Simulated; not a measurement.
The gradient vanishes at this geometry of TeF2.

```xyz
3

Te     0.0000     0.0000    -0.8587
F      1.4263     0.0000     0.4294
F     -1.4263     0.0000     0.4294
```
Charge 0, spin multiplicity 1.

**Question.** Minimum or saddle, according to PBE-D3(BJ)/def2-TZVP with def2 ECPs, restricted?

**Answer.** Minimum. Vibrational wavenumbers (cm⁻¹): 193, 595, 610. The finite-difference Hessian keeps the D3 coordination weights fixed.
